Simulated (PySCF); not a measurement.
Spectra and structures to be paired. Computed, not measured: PySCF 2.14.0, density-fitted response routines, TDDFT CAM-B3LYP/def2-SVPD, vertical, gas phase, core orbitals frozen in the response. Geometries: GFN2-xTB; one conformer of each isolated species. Triplets are in the Tamm–Dancoff approximation.

A. `CC(=O)NC[SiH2]C=O`
B. `COC[SiH]([SiH3])[SiH3]`
C. `C(=N/[H])/C(O[SiH2]OC)=C`
D. `C1N([Si@@H](O)CC1)C=O`
E. `[SiH3]CC[SiH2]O[SiH3]`

Lowest singlet levels (six at most, fewer where fewer were computed) with oscillator strengths:

1. 390 nm (f 0.000); 216 nm (f 0.005); 209 nm (f 0.001); 197 nm (f 0.072); 189 nm (f 0.024); 179 nm (f 0.001); T1 2.50 eV
2. 177 nm (f 0.003); 172 nm (f 0.004); 169 nm (f 0.008); 158 nm (f 0.025); 152 nm (f 0.118); 150 nm (f 0.032); T1 6.71 eV
3. 272 nm (f 0.003); 232 nm (f 0.131); 188 nm (f 0.009); 175 nm (f 0.011); 170 nm (f 0.006); 169 nm (f 0.001); T1 3.26 eV
4. 181 nm (f 0.199); 178 nm (f 0.012); 177 nm (f 0.073); 174 nm (f 0.011); 172 nm (f 0.008); 169 nm (f 0.058); T1 5.85 eV
5. 225 nm (f 0.001); 180 nm (f 0.169); 173 nm (f 0.010); 169 nm (f 0.033); 166 nm (f 0.116); 162 nm (f 0.006); T1 5.01 eV

Task: Match each spectrum to its molecule.

Result: 1 = A, 2 = E, 3 = C, 4 = B, 5 = D.
- A: S1 at 3.18 eV, HOMO→LUMO (89%); Löwdin shares by element: HOMO oxygen 44% or more, carbon 22% or more, silicon 12%, hydrogen 10% or more; LUMO carbon 35% or more, oxygen 30% or more, silicon 11%, hydrogen 6% or more (atoms not listed hold the other 17%); HOMO -7.40 and LUMO 0.51 eV.
- B: S1 at 6.86 eV, HOMO-1→LUMO (38%), HOMO→LUMO (27%), HOMO-2→LUMO (20%); Löwdin shares by element: HOMO oxygen 53%, carbon 18%, hydrogen 5% or more (atoms not listed hold the other 24%); LUMO silicon 67%, hydrogen 10% or more (atoms not listed hold the other 22%); HOMO -9.20 and LUMO 0.53 eV.
- C: S1 at 4.57 eV, HOMO-1→LUMO (96%); Löwdin shares by element: HOMO carbon 58% or more, oxygen 17% or more, nitrogen 10%; LUMO carbon 58% or more, nitrogen 24% (atoms not listed hold the other 19%); HOMO -8.54 and LUMO -0.33 eV.
- D: S1 at 5.52 eV, HOMO→LUMO+2 (40%), HOMO→LUMO+1 (15%), HOMO-1→LUMO+2 (14%); Löwdin shares by element: HOMO oxygen 54% or more, nitrogen 17%, carbon 12% or more, hydrogen 5% or more; LUMO oxygen 28% or more, silicon 22%, hydrogen 17% or more, carbon 5% or more (atoms not listed hold the other 28%); HOMO -8.91 and LUMO 0.59 eV.
- E: S1 at 7.00 eV, HOMO→LUMO (66%), HOMO→LUMO+1 (17%); Löwdin shares by element: HOMO carbon 41%, silicon 25% or more (atoms not listed hold the other 34%); LUMO silicon 47% or more, oxygen 9%, hydrogen 8% or more (atoms not listed hold the other 36%); HOMO -9.09 and LUMO 0.84 eV.
B and E have S1 within 0.15 eV of each other; their strongest listed levels stand at 6.86 eV (f 0.199) and 8.17 eV (f 0.118).

Without π bonds the low states are Rydberg-like; a valence basis with one diffuse set may place them up to an eV too high.

Timing: 5 timed runs behind this (TDDFT CAM-B3LYP/def2-SVPD; inputs of 17 to 18 atoms) took 64 s to 2.1 min of wall time each (median 1.8 min), on one thread of Arm Neoverse N1 or Arm Neoverse V1. The hosts were shared, so the times are rough.
